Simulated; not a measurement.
A geometry optimisation of C4H4Be with PBE0-D3(BJ)/def2-SVP

The starting geometry of this gas-phase singlet was optimised with GFN2-xTB.

```xyz
9

C    -0.4755    1.3213    0.9675
C     0.4255    2.1422    1.4741
C    -0.4659    0.2295    0.1671
C    -1.2381   -0.6114   -0.3669
Be   -2.1700    0.6467    0.6495
H    -3.3940    0.8451    0.9216
H     0.1389    2.9660    2.1065
H     1.4885    2.0382    1.2872
H    -1.1411   -1.4609   -0.9980
```

**Question.** Predict what becomes of its bonds when it is optimised with PBE0-D3(BJ)/def2-SVP.

**Answer.** A bond breaks, giving a structure given below by its coordinates. Contacts that open: C1–Be5 (1.85 → 2.28 Å).

The energy falls by 0.22 eV over 23 steps:

| step | E − E(last) (eV) |
| --- | --- |
| 1 | 0.216 |
| 3 | 0.062 |
| 6 | 0.036 |
| 8 | 0.017 |
| 11 | 0.003 |
| 13 | 0.000 |
| 16 | 0.000 |
| 18 | 0.000 |
| 21 | 0.000 |
| 23 | 0.000 |

Final geometry (Å):

| atom | x (Å) | y (Å) | z (Å) |
| --- | --- | --- | --- |
| C | -0.1430 | 1.1963 | 0.8418 |
| C | 0.4490 | 2.1741 | 1.4966 |
| C | -0.4760 | 0.1635 | 0.1199 |
| C | -1.3643 | -0.6595 | -0.3911 |
| Be | -2.2682 | 0.4389 | 0.5069 |
| H | -3.2322 | 1.1374 | 1.1185 |
| H | -0.1276 | 2.8950 | 2.0840 |
| H | 1.5380 | 2.2915 | 1.4700 |
| H | -1.2077 | -1.5206 | -1.0380 |

Frequencies at the end are all real (lowest 22 cm⁻¹). Run with an electronic-structure code, 62 s on 1 thread of Arm Neoverse V1 (shared host).
